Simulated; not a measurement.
Results at the PBE0-D4/def2-TZVP geometry: LUMO energy (B3LYP/def2-TZVPP) -0.57 eV; size of the dipole moment (B3LYP/def2-TZVPP) 1.66 D; LUMO energy (PBE/def2-TZVPP) -1.06 eV.

Each molecule was computed in one conformer, which needn't be the lowest.

(1) Which molecule gave them?
A. `C=CO[Si](Cl)(Cl)Cl`
B. `C[SiH2][O][GeH3]`
C. `[CH3][Zn][O][Si](C)(C)C`
D. `C=C[O][Ti]([Cl])([Cl])[Cl]`

Results:

(1) C. The others give `C=C[O][Ti]([Cl])([Cl])[Cl]`: -3.34, 2.85, -3.91; `C=CO[Si](Cl)(Cl)Cl`: -0.25, 1.26, -1.03; `C[SiH2][O][GeH3]`: -0.19, 0.50, -0.83.

B3LYP here is the variant with VWN-RPA as its local correlation; programs differ in this.

Wall-clock time of a run on species here: PBE0-D4/def2-TZVP vibrational analysis, 2.5 min. It ran on 4 threads of Arm Neoverse V2. Shared host; development build.
